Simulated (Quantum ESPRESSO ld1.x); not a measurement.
The run below uses ld1.x (Quantum ESPRESSO 7.5).

```
 &input
    atom='Th',
    iswitch=1,
    rel=1,
    lsd=1,
    dft='PW',
    config='[Rn] 5f1',
    verbosity='high',
    prefix='ld1',
    max_out_wfc=37,
    file_charge='ld1.rho',
 /
```

Command: `OMP_NUM_THREADS=1 ld1.x < ld1.in > ld1.out`

Standard output:

```
     Program LD1 v.7.5 starts

     --------------------------- All-electron run ----------------------------

     scalar relativistic calculation

     atomic number is 90.00
     dft =PW   lsd =1 sic =0 latt =0  beta=0.20 tr2=1.0E-14
     Exchange-correlation= PW
                           (   1   4   0   0   0   0   0)
     mesh =2139 r(mesh) =  99.90206 a.u. xmin = -8.00 dx = 0.00800
     1 Ry =  13.60569312 eV, c = 137.03599908

     n l     nl                  e(Ry)          e(Ha)          e(eV)
     1 0     1S 1( 1.00)   -8084.831934298   -4042.415967149-109999.7422490
     2 0     2S 1( 1.00)   -1500.368882908    -750.184441454 -20413.5585921
     2 1     2P 1( 3.00)   -1255.666715356    -627.833357678 -17084.2159939
     3 0     3S 1( 1.00)    -376.986026406    -188.493013203  -5129.1561869
     3 1     3P 1( 3.00)    -308.708228156    -154.354114078  -4200.1894168
     4 0     4S 1( 1.00)     -95.698456204     -47.849228102  -1302.0438275
     4 1     4P 1( 3.00)     -73.382304137     -36.691152068   -998.4171107
     3 2     3D 1( 5.00)    -247.542295152    -123.771147576  -3367.9845028
     5 0     5S 1( 1.00)     -22.140751296     -11.070375648   -301.2402676
     5 1     5P 1( 3.00)     -15.327998179      -7.663999089   -208.5480394
     4 2     4D 1( 5.00)     -50.285997225     -25.142998612   -684.1758466
     6 0     6S 1( 1.00)      -4.830752639      -2.415376319    -65.7257380
     5 2     5D 1( 5.00)      -8.029913581      -4.014956790   -109.2525400
     4 3     4F 1( 7.00)     -25.537898939     -12.768949470   -347.4608160
     6 1     6P 1( 3.00)      -3.181154254      -1.590577127    -43.2818086
     5 3     5F 1( 1.00)      -1.702858341      -0.851429170    -23.1685680
     1 0     1S 2( 1.00)   -8084.831990430   -4042.415995215-109999.7430127
     2 0     2S 2( 1.00)   -1500.368717781    -750.184358890 -20413.5563455
     2 1     2P 2( 3.00)   -1255.666580815    -627.833290408 -17084.2141634
     3 0     3S 2( 1.00)    -376.981002281    -188.490501141  -5129.0878302
     3 1     3P 2( 3.00)    -308.703078166    -154.351539083  -4200.1193477
     4 0     4S 2( 1.00)     -95.694584174     -47.847292087  -1301.9911458
     4 1     4P 2( 3.00)     -73.378769820     -36.689384910   -998.3690239
     3 2     3D 2( 5.00)    -247.538207349    -123.769103674  -3367.9288854
     5 0     5S 2( 1.00)     -22.122082877     -11.061041439   -300.9862709
     5 1     5P 2( 3.00)     -15.303168087      -7.651584044   -208.2102088
     4 2     4D 2( 5.00)     -50.282182828     -25.141091414   -684.1239491
     6 0     6S 2( 1.00)      -4.791964555      -2.395982278    -65.1979992
     5 2     5D 2( 5.00)      -7.997527204      -3.998763602   -108.8119009
     4 3     4F 2( 7.00)     -25.532456221     -12.766228110   -347.3867640
     6 1     6P 2( 3.00)      -3.148490388      -1.574245194    -42.8373940
     5 3     5F 2( 0.00)      -1.666886040      -0.833443020    -22.6791399

     final scf error:  3.6E-15 reached in  28 iterations

     Etot =  -52865.847570 Ry,  -26432.923785 Ha, -719276.498728 eV
     Total magnetization:    1.00 Bohr mag.

     Ekin =   61678.406134 Ry,   30839.203067 Ha,  839177.466172 eV
     Encl = -133294.412082 Ry,  -66647.206041 Ha,-1813562.865797 eV
     Eh   =   19629.774705 Ry,    9814.887353 Ha,  267076.690716 eV
     Exc  =    -879.616328 Ry,    -439.808164 Ha,  -11967.789819 eV

     normalization and overlap integrals

     s(1S/1S) =  1.000000  <r> =   0.0141  <r2> =    0.0003  r(max) =   0.0085
     s(1S/2S) = -0.051272
     s(1S/3S) = -0.022436
     s(1S/4S) = -0.011361
     s(1S/5S) = -0.005637
     s(1S/6S) = -0.002518
     s(2S/2S) =  1.000000  <r> =   0.0592  <r2> =    0.0042  r(max) =   0.0500
     s(2S/3S) = -0.014722
     s(2S/4S) = -0.007088
     s(2S/5S) = -0.003476
     s(2S/6S) = -0.001549
     s(2P/2P) =  1.000000  <r> =   0.0549  <r2> =    0.0037  r(max) =   0.0426
     s(2P/3P) = -0.011162
     s(2P/4P) = -0.005118
     s(2P/5P) = -0.002394
     s(2P/6P) = -0.000974
     s(3S/3S) =  1.000000  <r> =   0.1528  <r2> =    0.0267  r(max) =   0.1414
     s(3S/4S) = -0.005253
     s(3S/5S) = -0.002476
     s(3S/6S) = -0.001094
     s(3P/3P) =  1.000000  <r> =   0.1566  <r2> =    0.0284  r(max) =   0.1437
     s(3P/4P) = -0.004328
     s(3P/5P) = -0.001946
     s(3P/6P) = -0.000786
     s(4S/4S) =  1.000000  <r> =   0.3318  <r2> =    0.1242  r(max) =   0.3148
     s(4S/5S) = -0.001801
     s(4S/6S) = -0.000776
     s(4P/4P) =  1.000000  <r> =   0.3567  <r2> =    0.1445  r(max) =   0.3356
     s(4P/5P) = -0.001446
     s(4P/6P) = -0.000571
     s(3D/3D) =  1.000000  <r> =   0.1422  <r2> =    0.0236  r(max) =   0.1167
     s(3D/4D) = -0.003182
     s(3D/5D) = -0.001253
     s(5S/5S) =  1.000000  <r> =   0.6972  <r2> =    0.5432  r(max) =   0.6572
     s(5S/6S) = -0.000506
     s(5P/5P) =  1.000000  <r> =   0.7858  <r2> =    0.6931  r(max) =   0.7351
     s(5P/6P) = -0.000363
     s(4D/4D) =  1.000000  <r> =   0.3709  <r2> =    0.1583  r(max) =   0.3383
     s(4D/5D) = -0.001037
     s(6S/6S) =  1.000000  <r> =   1.5393  <r2> =    2.6421  r(max) =   1.4165
     s(5D/5D) =  1.000000  <r> =   0.9328  <r2> =    0.9888  r(max) =   0.8354
     s(4F/4F) =  1.000000  <r> =   0.3703  <r2> =    0.1611  r(max) =   0.2953
     s(4F/5F) = -0.000466
     s(6P/6P) =  1.000000  <r> =   1.8667  <r2> =    3.8982  r(max) =   1.6891
     s(5F/5F) =  1.000000  <r> =   1.5714  <r2> =    2.9943  r(max) =   1.1690
     s(1S/1S) =  1.000000  <r> =   0.0141  <r2> =    0.0003  r(max) =   0.0085
     s(1S/2S) = -0.051272
     s(1S/3S) = -0.022436
     s(1S/4S) = -0.011360
     s(1S/5S) = -0.005640
     s(1S/6S) = -0.002514
     s(2S/2S) =  1.000000  <r> =   0.0592  <r2> =    0.0042  r(max) =   0.0500
     s(2S/3S) = -0.014722
     s(2S/4S) = -0.007088
     s(2S/5S) = -0.003478
     s(2S/6S) = -0.001546
     s(2P/2P) =  1.000000  <r> =   0.0549  <r2> =    0.0037  r(max) =   0.0426
     s(2P/3P) = -0.011162
     s(2P/4P) = -0.005118
     s(2P/5P) = -0.002396
     s(2P/6P) = -0.000970
     s(3S/3S) =  1.000000  <r> =   0.1528  <r2> =    0.0267  r(max) =   0.1414
     s(3S/4S) = -0.005253
     s(3S/5S) = -0.002478
     s(3S/6S) = -0.001092
     s(3P/3P) =  1.000000  <r> =   0.1566  <r2> =    0.0284  r(max) =   0.1437
     s(3P/4P) = -0.004328
     s(3P/5P) = -0.001948
     s(3P/6P) = -0.000783
     s(4S/4S) =  1.000000  <r> =   0.3318  <r2> =    0.1242  r(max) =   0.3148
     s(4S/5S) = -0.001802
     s(4S/6S) = -0.000775
     s(4P/4P) =  1.000000  <r> =   0.3567  <r2> =    0.1445  r(max) =   0.3356
     s(4P/5P) = -0.001447
     s(4P/6P) = -0.000568
     s(3D/3D) =  1.000000  <r> =   0.1422  <r2> =    0.0236  r(max) =   0.1167
     s(3D/4D) = -0.003182
     s(3D/5D) = -0.001255
     s(5S/5S) =  1.000000  <r> =   0.6969  <r2> =    0.5428  r(max) =   0.6572
     s(5S/6S) = -0.000505
     s(5P/5P) =  1.000000  <r> =   0.7853  <r2> =    0.6923  r(max) =   0.7351
     s(5P/6P) = -0.000362
     s(4D/4D) =  1.000000  <r> =   0.3709  <r2> =    0.1583  r(max) =   0.3383
     s(4D/5D) = -0.001038
     s(6S/6S) =  1.000000  <r> =   1.5410  <r2> =    2.6484  r(max) =   1.4165
     s(5D/5D) =  1.000000  <r> =   0.9320  <r2> =    0.9873  r(max) =   0.8354
     s(4F/4F) =  1.000000  <r> =   0.3703  <r2> =    0.1611  r(max) =   0.2953
     s(4F/5F) = -0.000465
     s(6P/6P) =  1.000000  <r> =   1.8714  <r2> =    3.9183  r(max) =   1.6891
     s(5F/5F) =  1.000000  <r> =   1.5798  <r2> =    3.0330  r(max) =   1.1690

     ------------------------ End of All-electron run ------------------------
```

Run on one thread of a shared host, so times are rough (Intel(R) Xeon(R) Processor @ 2.60GHz): 1 s of CPU time, 1 s wall, 28 iterations on 2139 mesh points.
